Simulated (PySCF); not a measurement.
Isomers of CH10OSi3, one GFN2-xTB conformer each. Single-point energies are computed at PBE0/pcSseg-1 (PySCF, gas phase, no added dispersion term), electronic only.

```csv
SMILES,GFN2-xTB relative energy (kJ/mol)
C[Si@@H](O)[SiH2][SiH3],207.7
C[SiH2][SiH2]O[SiH3],0.0
O[Si@H]([SiH3])C[SiH3],184.7
```

Conformers: `[CH3:1][Si@@H:2]([OH:3])[SiH2:4][SiH3:5]` with C1–Si2–O3–H -52°, C1–Si2–Si4–Si5 -99°; `[CH3:1][SiH2:2][SiH2:3][O:4][SiH3:5]` with C1–Si2–Si3–O4 169°, Si2–Si3–O4–Si5 -71°; `[OH:1][Si@H:2]([SiH3:3])[CH2:4][SiH3:5]` with H–O1–Si2–Si3 176°, O1–Si2–C4–Si5 179°.

Task: What does PBE0/pcSseg-1 give for the same structures?

Result: 
| SMILES | PBE0/pcSseg-1 E (Eh) | PBE0/pcSseg-1 (kJ/mol) | GFN2-xTB (kJ/mol) | point group |
| --- | --- | --- | --- | --- |
| C[SiH2][SiH2]O[SiH3] | -987.33588 | 0.0 | 0.0 | C1 |
| C[Si@@H](O)[SiH2][SiH3] | -987.31474 | 55.5 | 207.7 | C1 |
| O[Si@H]([SiH3])C[SiH3] | -987.30952 | 69.2 | 184.7 | C1 |

Both levels put the same isomer lowest; measured from each level's own lowest isomer, the values differ by up to 152.2 kJ/mol (C[Si@@H](O)[SiH2][SiH3]: 207.7 against 55.5). As drawn, the highest has an O–H bond, which the lowest lacks.

Task: Which frontier levels, dipoles and rotational constants go with these structures?

Result: 
```tsv
SMILES	HOMO (eV, PBE0/pcSseg-1)	LUMO (eV)	dipole (D)	A, B, C (MHz)
C[SiH2][SiH2]O[SiH3]	-7.82	-0.56	0.73	6129, 940.1, 854.3
C[Si@@H](O)[SiH2][SiH3]	-8.03	-0.48	1.96	3754, 1182, 1067
O[Si@H]([SiH3])C[SiH3]	-8.18	-0.12	1.93	2998, 1356, 1004
```

Cost: 3 timed runs behind this (PBE0/pcSseg-1 NMR shielding; inputs of 15 atoms) needed 17 to 45 s of wall time each, on one thread of Arm Neoverse N1 or Intel Xeon Platinum 8488C. The hosts were shared with other jobs.
